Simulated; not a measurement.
Species: Rn56+. Configuration: [Ar] 3d10 4s2.

Method: Dirac Kohn-Sham, BLYP, spin-unpolarised, spherical densities, finite nucleus; Fermi nuclear charge, rms radius 5.6915 fm; computed with a radial shooting solver on a logarithmic mesh with Libxc functionals.

Energy parts (Ry):
part                       energy
total                 -42186.0188
kinetic                50760.1116
electron-nucleus      -99469.9013
Hartree                 7122.5749
exchange-correlation    -598.8039

Orbitals (lengths in bohr, moments of r in powers of bohr; r(90%) holds 90 % of the orbital's charge):
[
 {"orbital": "1s1/2", "occ.": "2", "eigenvalue (Ry)": "-7471.462", "<r^4>": "2.785e-07", "<r^2>": "0.0003153", "r(90%)": "0.0277"},
 {"orbital": "2s1/2", "occ.": "2", "eigenvalue (Ry)": "-1552.418", "<r^4>": "0.00003866", "<r^2>": "0.004676", "r(90%)": "0.0982"},
 {"orbital": "2p1/2", "occ.": "2", "eigenvalue (Ry)": "-1504.642", "<r^4>": "0.00002245", "<r^2>": "0.003260", "r(90%)": "0.0855"},
 {"orbital": "2p3/2", "occ.": "4", "eigenvalue (Ry)": "-1301.415", "<r^4>": "0.00003829", "<r^2>": "0.004422", "r(90%)": "0.0979"},
 {"orbital": "3s1/2", "occ.": "2", "eigenvalue (Ry)": "-547.0660", "<r^4>": "0.001278", "<r^2>": "0.02921", "r(90%)": "0.234"},
 {"orbital": "3p1/2", "occ.": "2", "eigenvalue (Ry)": "-525.8971", "<r^4>": "0.001084", "<r^2>": "0.02628", "r(90%)": "0.226"},
 {"orbital": "3p3/2", "occ.": "4", "eigenvalue (Ry)": "-477.8287", "<r^4>": "0.001563", "<r^2>": "0.03186", "r(90%)": "0.247"},
 {"orbital": "3d3/2", "occ.": "4", "eigenvalue (Ry)": "-444.3505", "<r^4>": "0.0009772", "<r^2>": "0.02387", "r(90%)": "0.221"},
 {"orbital": "3d5/2", "occ.": "6", "eigenvalue (Ry)": "-434.0983", "<r^4>": "0.001087", "<r^2>": "0.02534", "r(90%)": "0.227"},
 {"orbital": "4s1/2", "occ.": "2", "eigenvalue (Ry)": "-270.7029", "<r^4>": "0.01730", "<r^2>": "0.1117", "r(90%)": "0.446"},
 {"orbital": "4p1/2", "occ.": "0", "eigenvalue (Ry)": "-261.4563", "<r^4>": "0.01665", "<r^2>": "0.1086", "r(90%)": "0.443"},
 {"orbital": "4p3/2", "occ.": "0", "eigenvalue (Ry)": "-244.6929", "<r^4>": "0.02170", "<r^2>": "0.1245", "r(90%)": "0.472"},
 {"orbital": "5s1/2", "occ.": "0", "eigenvalue (Ry)": "-162.2291", "<r^4>": "0.1309", "<r^2>": "0.3132", "r(90%)": "0.734"}
]

The highest occupied level is 4s1/2 at -3683.1 eV. The density falls to 0.001 e/bohr^3 at r = 0.76 bohr.

Time and hardware: the calculation behind this needed 0.07 s (wall time) on one thread (processor not recorded).
